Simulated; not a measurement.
Values are calculated unless marked as measured or tabulated.
Hs11+, 97 electrons, occupied as [Rn] 5f11 (the NIST ground configuration).

Level of theory: scalar-relativistic Kohn-Sham, BLYP, spin-polarised, spherical densities, finite nucleus; open shells are filled with parallel spins first (spin-orbit coupling, left out, can overturn this in heavy ions); Fermi nuclear charge, rms radius 5.97 fm (estimated from 0.836 A^(1/3) + 0.57 fm) (a radial shooting solver on a logarithmic mesh with Libxc functionals).

Energy parts (hartree):
| part | energy |
|---|---|
| total | -42492.5999 |
| kinetic | 54586.7819 |
| electron-nucleus | -111085.2883 |
| Hartree | 14636.2514 |
| exchange-correlation | -630.3450 |

Orbitals (lengths in bohr, moments of r in powers of bohr; <r^-3> diverges for s and p1/2):
orbital,occ.,eigenvalue (hartree),<1/r>,<r^2>,<r^-3>,<r>
1s down,1,-6406.456,170.6,0.0001598,-,0.01051
1s up,1,-6406.456,170.6,0.0001598,-,0.01051
2s up,1,-1286.689,40.31,0.002334,-,0.04408
2s down,1,-1286.687,40.31,0.002334,-,0.04408
2p up,3,-993.1005,29.84,0.002340,97450,0.04358
2p down,3,-993.0991,29.84,0.002340,97450,0.04358
3s up,1,-346.3336,14.50,0.01511,-,0.1147
3s down,1,-346.3060,14.50,0.01511,-,0.1147
3p up,3,-267.5409,11.65,0.01764,25240,0.1231
3p down,3,-267.5104,11.66,0.01763,25240,0.1231
3d up,5,-215.8501,10.56,0.01498,2338,0.1133
3d down,5,-215.8254,10.56,0.01498,2338,0.1133
4s up,1,-101.7009,6.355,0.06768,-,0.2448
4s down,1,-101.6830,6.354,0.06768,-,0.2448
4p up,3,-76.14690,5.271,0.08391,7209,0.2719
4p down,3,-76.13247,5.270,0.08390,7208,0.2719
4d up,5,-56.45597,4.730,0.09045,626.5,0.2806
4d down,5,-56.43948,4.730,0.09042,626.4,0.2806
4f up,7,-37.62962,4.380,0.08268,146.7,0.2676
4f down,7,-37.60323,4.380,0.08265,146.7,0.2676
5s up,1,-30.41421,2.999,0.2642,-,0.4862
5s down,1,-30.33916,3.003,0.2637,-,0.4858
5p up,3,-21.96104,2.493,0.3477,2018,0.5569
5p down,3,-21.86925,2.496,0.3473,2023,0.5565
5d up,5,-14.85956,2.134,0.4458,154.7,0.6279
5d down,5,-14.76217,2.135,0.4459,154.9,0.6279
6s up,1,-10.19201,1.401,1.050,-,0.9730
6s down,1,-10.12631,1.396,1.056,-,0.9758
5f up,7,-8.24134,1.724,0.6456,26.40,0.7483
5f down,4,-8.14874,1.721,0.6497,26.32,0.7503
6p up,3,-7.72526,1.144,1.480,475.4,1.155
6p down,3,-7.68058,1.138,1.491,469.5,1.159

The highest occupied level is 6p down at -209.00 eV. Summed over all electrons, <r^2> = 28.21 bohr^2, which gives a Langevin (diamagnetic) susceptibility term of -22.3 x 10^-6 cm^3/mol.

Run on one thread of a shared host, so times are rough (Arm Neoverse V2): 0.32 s of CPU time, 0.32 s wall, 15 iterations on 2189 mesh points.
